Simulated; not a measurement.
Reactions of CH₆BBrOSi (`BOC([SiH3])Br`).

Program: an electronic-structure code. Geometries: PBE0-D4/def2-TZVP. ΔE: electronic, gas phase. CBS: MP2 limit from def2 TZ/QZ plus the TZ coupled-cluster correction, frozen cores. This one scheme is used for every species. For Br, Se outer-core shells are correlated without core-valence functions, which leaves a few kJ/mol of doubt a bond. Scalar relativity is left out up to krypton. Each species was taken in one conformer, which may not be the lowest.

Problem. Order these by ΔE at CCSD(T)/CBS, lowest first. (Estimate.)
A. `BOC([SiH3])Br` → `BOC[SiH2]Br`
B. `BOC([SiH3])Br` + `CCN` → `BNCC` + `OC([SiH3])Br`
C. `BOC([SiH3])Br` + H₂O → `OC([SiH3])Br` + `BO`
D. `BOC([SiH3])Br` + `FC1=CC1Cl` → `[SiH3]C1=CC1Cl` + `BOC(F)Br`
E. `BOC([SiH3])Br` + H–F → `BOC(F)Br` + SiH₄
F. `BOC([SiH3])Br` + H₂ → `BOC[SiH3]` + HBr
G. `BOC([SiH3])Br` + `CC[SeH]` → `B[Se]CC` + `OC([SiH3])Br`
H. `BOC([SiH3])Br` + `C=C(F)Cl` → `B/C=C(\F)Cl` + `OC([SiH3])Br`

Solution. A (-1.57 eV), D (-0.86 eV), F (-0.73 eV), B (-0.28 eV), C (-0.09 eV), G (+0.30 eV), E (+0.48 eV), H (+0.97 eV).

Largest T1 diagnostic: 0.014, for `BOC[SiH3]`.

Wall times of runs on species here (2 to 12 atoms): PBE0-D4/def2-TZVP relaxation (19 runs), 0.15 s to 1.9 min each; PBE0-D4/def2-TZVP vibrational analysis (16 runs), 0.15 s to 3 min each. They ran on 2 to 4 threads of various AMD EPYC and Arm Neoverse processors (where recorded). Some hosts were shared, and the program was a development build.
